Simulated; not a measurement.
A basis-limit estimate, worked out

An elementary step of CH₆OSSi, closed shell (CH₆OSSi ([CH3][SiH]([OH])[SH]) → CH₄SSi ([CH3][SiH][S]) + H₂O (still joined by a long Si–O bond); Si–O, S–H broken or loosened, O–H formed or tightened). “Start” and “end” are the PBE0-D4/def2-TZVP structures reached by relaxing down either side of its saddle point, with the molecules still in contact.

Computed with an electronic-structure code (basis: def2-TZVPP and def2-QZVPP); correlated methods freeze the cores.

Energies in eV:

| quantity | end | start |
| --- | --- | --- |
| Hartree–Fock, triple zeta (X = 3) | -21845.30884 | -21846.98004 |
| Hartree–Fock, quadruple zeta (X = 4) | -21846.01567 | -21847.69386 |
| MP2 correlation, X = 3 | -19.88461 | -19.65465 |
| MP2 correlation, X = 4 | -21.45677 | -21.20491 |
| CCSD(T) correlation, X = 3 | -21.87880 | -21.69004 |

Q: Work out the step energy at the basis limit: extrapolate Hartree–Fock as E(X) = E∞ + A exp(−7.88 √X) and the MP2 correlation as E(X) = E∞ + B X^−2.97 (the exponents that Neese and Valeev fitted for def2-TZVPP and QZVPP), then add CCSD(T) − MP2 in triple zeta.

A: Each step is linear, so take the differences first (end − start): Hartree–Fock 1.67120 (X = 3) and 1.67819 (X = 4); MP2 correlation -0.22996 and -0.25186; CCSD(T) correlation -0.18876.
Two points give E∞ = E(4) + w [E(4) − E(3)], with w = 1/(exp(7.88 (2 − √3)) − 1) = 0.1377 for Hartree–Fock and w = 1/((4/3)^2.97 − 1) = 0.7407 for the correlation.
Hartree–Fock: 1.67819 + 0.1377 × 0.00699 = 1.6792 eV.
MP2 correlation: -0.25186 + 0.7407 × (-0.02190) = -0.2681 eV.
CCSD(T) − MP2: -0.18876 − (-0.22996) = 0.0412 eV.
Sum: 1.6792 + (-0.2681) + 0.0412 = 1.4523 eV, or 33.49 kcal/mol. Plain CCSD(T) in triple zeta gives 1.4824 eV, so the larger basis shifts the result by -0.0301 eV.

No T1 diagnostic of these runs exceeds 0.013.

Labels in which every atom is bracketed show which atoms are joined, not bond orders.

For scale, one of the runs: CCSD(T)/def2-TZVPP, 230 basis functions, launched by `dft run in.yaml --threads 4 --pin off --events-out ev --progress --plain --max-ram 9574MiB`. Hardware: 4 CPU threads of an Intel Xeon, shared host. Wall time 63 s; peak host memory 3.8 GiB.
